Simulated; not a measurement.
Ir4+, 73 electrons, occupied as [Xe] 4f14 5d5 (the NIST ground configuration).

Calculated with a radial shooting solver on a logarithmic mesh with Libxc functionals: scalar-relativistic Kohn-Sham, PBE, spin-polarised, spherical densities, finite nucleus; open shells are filled with parallel spins first (spin-orbit coupling, left out, can overturn this in heavy ions); Fermi nuclear charge, rms radius 5.4032 fm.

Energy parts (eV):
| part | energy |
|---|---|
| total | -484922.30 |
| kinetic | 538888.55 |
| electron-nucleus | -1199670.05 |
| Hartree | 185240.02 |
| exchange-correlation | -9380.82 |

Orbitals (lengths in bohr, moments of r in powers of bohr):
\begin{tabular}{lrrrr}
orbital & occ. & eigenvalue (eV) & <r> & <r^4> \\ \hline
1s up & 1 & -76147.76 & 0.01744 & 4.812e-07 \\
1s down & 1 & -76147.77 & 0.01744 & 4.812e-07 \\
2s up & 1 & -13360.99 & 0.07362 & 0.00007125 \\
2s down & 1 & -13360.61 & 0.07362 & 0.00007125 \\
2p up & 3 & -11616.95 & 0.06624 & 0.00005701 \\
2p down & 3 & -11616.64 & 0.06624 & 0.00005701 \\
3s up & 1 & -3161.220 & 0.1905 & 0.002592 \\
3s down & 1 & -3161.091 & 0.1905 & 0.002591 \\
3p up & 3 & -2650.991 & 0.1913 & 0.002822 \\
3p down & 3 & -2650.844 & 0.1913 & 0.002822 \\
3d up & 5 & -2088.515 & 0.1733 & 0.002173 \\
3d down & 5 & -2088.250 & 0.1733 & 0.002173 \\
4s up & 1 & -711.5615 & 0.4233 & 0.05918 \\
4s down & 1 & -711.2055 & 0.4234 & 0.05917 \\
4p up & 3 & -544.1367 & 0.4505 & 0.07902 \\
4p down & 3 & -543.8064 & 0.4505 & 0.07892 \\
4d up & 5 & -338.2833 & 0.4785 & 0.1121 \\
4d down & 5 & -337.8955 & 0.4782 & 0.1115 \\
4f up & 7 & -109.5326 & 0.5356 & 0.2636 \\
4f down & 7 & -108.8973 & 0.5322 & 0.2515 \\
5s up & 1 & -145.7622 & 0.9756 & 1.644 \\
5s down & 1 & -142.8408 & 0.9678 & 1.595 \\
5p up & 3 & -102.2809 & 1.119 & 2.950 \\
5p down & 3 & -98.6052 & 1.110 & 2.883 \\
5d up & 5 & -52.0951 & 1.476 & 9.903 \\
5d down & 0 & -47.8542 & 1.485 & 10.44 \\
6s up & 0 & -43.1897 & 2.244 & 44.27 \\
6s down & 0 & -40.1071 & 2.279 & 47.06 \\
6p up & 0 & -32.8113 & 2.660 & 87.37 \\
\end{tabular}

The highest occupied level is 5d up at -52.095 eV. The density falls to 0.001 e/bohr^3 at r = 3.14 bohr. Spin moment in Bohr magnetons: 5.

The run behind this took 0.37 s of wall time on one thread (processor not recorded).
